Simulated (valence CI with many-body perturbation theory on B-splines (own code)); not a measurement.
The numbers below are computed, except where a source is named.
**Pa XXVIII: magnetic and hyperfine properties of the levels**

Method: relativistic CI+MBPT: four valence electrons over a frozen Dirac-Fock core [Kr] 4d10 4f14, a basis of 11 s, 11 p, 9 d, 7 f, 5 g, 2 h, 1 i functions for each j, with the one-electron correlation potential Σ1, the two-electron term Σ2, the three-electron term Σ3, Breit, model QED; selected CI, second order for the rest (own B-spline code, finite nucleus).

No measured spectrum was set against this ion. As an estimate, large intervals hold to a few tenths of a per cent, small ones and those within an open d or f shell to about a per cent. The list stops below the first excitations out of the core.

A/g_I is the dipole constant over the nuclear g factor μ/I (μ in nuclear magnetons, uniformly magnetised nucleus), B/Q the quadrupole constant per barn. Both hold the static response of the core; the bare values leave it out. Large factors of s and p1/2 electrons are usually good to 5 to 10 %; those of open d and f shells near neutrality can be off by tens of per cent, and small factors of p3/2, d and f electrons come from cancelling terms and can be off by a factor of two or in sign, in half-filled shells by more. B is blank for J = 1/2, where it vanishes, and for nearly pure S terms. Energies count from the lowest level. Levels with J = 0 are left out.

Levels are named by their leading jj configuration (3d3/2^4 stands for four electrons in 3d with j = 3/2), which in mixed levels can hold well under half, so a name can repeat and another be missing.

```json
{"Level": "(5s^2 5p1/2 5p3/2) J=1", "E (eV)": "61.26", "g": "1.499", "A/g_I (MHz)": "-61600", "A/g_I bare": "-60800", "B/Q (MHz/b)": "31200", "B/Q bare": "29500"}
{"Level": "(5s^2 5p1/2 5p3/2) J=2", "E (eV)": "63.79", "g": "1.178", "A/g_I (MHz)": "117000", "A/g_I bare": "112000", "B/Q (MHz/b)": "54600", "B/Q bare": "51600"}
{"Level": "(5s 5p1/2^2 5p3/2) J=2", "E (eV)": "125.10", "g": "1.561", "A/g_I (MHz)": "308000", "A/g_I bare": "294000", "B/Q (MHz/b)": "56000", "B/Q bare": "52800"}
{"Level": "(5s^2 5p3/2^2) J=2", "E (eV)": "127.05", "g": "1.318", "A/g_I (MHz)": "28600", "A/g_I bare": "26200", "B/Q (MHz/b)": "7510", "B/Q bare": "7140"}
{"Level": "(5s 5p1/2^2 5p3/2) J=1", "E (eV)": "133.44", "g": "1.083", "A/g_I (MHz)": "-247000", "A/g_I bare": "-238000", "B/Q (MHz/b)": "40900", "B/Q bare": "38700"}
```

Question: Take the isotope of mass number 231, with I = 3/2, μ = 1.99 μN and Q = -1.72 b. What is the hyperfine structure of (5s 5p1/2^2 5p3/2) J=2?

Answer: From the table A = 409000 MHz, B = -96200 MHz. Shifts from the centre of gravity in MHz: F = 1/2: -1920000, F = 3/2: -1230000, F = 5/2: -144000, F = 7/2: 1200000.

Time and hardware: the calculation behind this took 71 s of wall time on one thread of Intel Xeon 6975P-C (Granite Rapids). The host was shared with other jobs.
